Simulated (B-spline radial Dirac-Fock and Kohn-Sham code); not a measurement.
## Auger parameter of seaborgium: the K level and its strongest K-LL line

Level of theory: Dirac-Fock energy differences between relaxed states, corrected for Breit and QED terms; a radial finite-basis atomic code. The modified Auger parameter α′ is the binding energy plus the kinetic energy of the Auger electron; it does not depend on the energy zero. For free ions it tends to fall with charge, since less charge screens the final holes.

| species | configuration | binding 1s (eV) | Auger line | kinetic (eV) | α′ (eV) |
| --- | --- | --- | --- | --- | --- |
| Sg | [Rn] 5f14 6d4 7s2 | 164741.9 | L1L2 J=1 | 99694.9 | 264436.8 |
| Sg | [Rn] 5f14 6d3 7s2 7p1 | 164745.6 | L1L2 J=1 | 99690.6 | 264436.1 |
| Sg | [Rn] 5f14 6d5 7s1 | 164740.3 | L1L2 J=1 | 99697.3 | 264437.6 |
| Sg⁺ | [Rn] 5f14 6d3 7s2 | 164752.3 | L1L2 J=1 | 99682.6 | 264434.9 |
| Sg²⁺ | [Rn] 5f14 6d3 7s1 | 164761.8 | L1L2 J=1 | 99672.1 | 264433.9 |
| Sg³⁺ | [Rn] 5f14 6d3 | 164772.2 | L1L2 J=1 | 99660.9 | 264433.2 |
| Sg⁴⁺ | [Rn] 5f14 6d2 | 164785.9 | L1L2 J=1 | 99645.9 | 264431.8 |
| Sg⁵⁺ | [Rn] 5f14 6d1 | 164800.5 | L1L2 J=1 | 99629.9 | 264430.5 |
| Sg⁶⁺ | [Rn] 5f14 | 164816.1 | L1L2 J=1 | 99613.2 | 264429.3 |
| Sg⁷⁺ | [Rn] 5f13 | 164840.8 | L1L2 J=1 | 99585.9 | 264426.7 |
| Sg⁸⁺ | [Rn] 5f12 | 164866.7 | L1L2 J=1 | 99557.5 | 264424.2 |

Values without a named source are computed, but for edge energies of neutral atoms, which are taken from tables.

Run times: of two of the runs behind this, the shorter took 89 s of wall time and the longer 1.8 min, on one thread of Arm Neoverse N1 or Intel Xeon Platinum 8259CL (Skylake/Cascade Lake). The hosts were shared with other jobs, which can slow a run.
